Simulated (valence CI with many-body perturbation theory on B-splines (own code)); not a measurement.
## Cf³⁵⁺ in three bases

Calculated by valence CI with perturbative core correlation (CI+MBPT): three valence electrons over a frozen Dirac-Fock core [Kr] 4d10 4f14, a basis of 9 s, 9 p, 8 d, 6 f, 3 g, 1 h functions for each j, with the one-electron correlation potential Σ1 (screened to all orders), the two-electron term Σ2, the three-electron term Σ3, Breit, model QED; selected single and double excitations, second order for the rest, scaled by the run's own slope (own B-spline code, finite nucleus).

No measured spectrum was set against this ion. As an estimate, large intervals hold to a few tenths of a per cent, small ones and those within an open d or f shell to about a per cent. The list stops below the first excitations out of the core.

The reference run has the lowest level (5s^2 5p1/2) J=1/2 and an ionisation energy of 1302.90 eV. Its largest variational space holds 4567 state functions.

Levels are named by their leading jj configuration (3d3/2^4 stands for four electrons in 3d with j = 3/2), which in mixed levels can hold well under half, so a name can repeat and another be missing. Letters in brackets count levels of one name in rising energy.

Changed runs:
A. basis 6 s, 6 p, 5 d, 3 f, 1 g
B. basis 5 s, 5 p, 4 d, 2 f

Excitation energies of the reference run in cm⁻¹, and shifts in cm⁻¹:

```json
{"Level": "(5s 5p1/2^2) J=1/2", "Reference": "646618", "A": "-14", "B": "+8.7"}
{"Level": "(5s^2 5p3/2) J=3/2", "Reference": "887194", "A": "-57", "B": "-108"}
{"Level": "(5s 5p1/2 5p3/2) J=3/2 [a]", "Reference": "1457550", "A": "-213", "B": "-551"}
{"Level": "(5s 5p1/2 5p3/2) J=5/2", "Reference": "1505970", "A": "-97", "B": "-160"}
{"Level": "(5s 5p1/2 5p3/2) J=3/2 [b]", "Reference": "1567670", "A": "0", "B": "+142"}
{"Level": "(5s 5p1/2 5p3/2) J=1/2", "Reference": "1573910", "A": "-2.9", "B": "+97"}
{"Level": "Ionisation energy (eV)", "Reference": "1302.90", "A": "-0.031", "B": "-0.08"}
```

Time and hardware: 3 timed runs behind this took 58 to 80 s of wall time each, on one thread of Intel Xeon Platinum 8488C (Sapphire Rapids). The hosts were shared, so the times are rough.
